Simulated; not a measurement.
Q: Charge is removed step by step from the 5d5/2 level of Os3+, starting from [Xe] 4f14 5d(3/2: 4, 5/2: 1). Calculated with a radial shooting solver on a logarithmic mesh with Libxc functionals: Dirac Kohn-Sham, BLYP, spin-unpolarised, spherical densities, point nucleus. At the starting occupation the eigenvalue is -34.109 eV. Estimate the energy to remove one whole electron from this level, the eigenvalue at the end, and how far E(n) bends from a straight line.

A: Delta-SCF 40.542 eV; final eigenvalue -47.145 eV; the deviation from the straight line is -1.630 eV at 0.5 electron removed, the largest on the grid computed. Slater's transition state (half an electron removed) gives 40.500 eV. Integrating minus the eigenvalue over the occupation (Janak's theorem) gives 40.542 eV. The mean slope of the eigenvalue, de/dn, is 13.0 eV per electron. Ionisation energy of Os3+ in the NIST Atomic Spectra Database: 41 eV (theoretical).

Beside tabulated values, note that spin-unpolarised runs miss the spin-polarisation part of the exchange energy of open shells.

Timing: 9 timed runs behind this needed 0.19 to 0.2 s of wall time each (median 0.19 s), on one thread (processor not recorded).
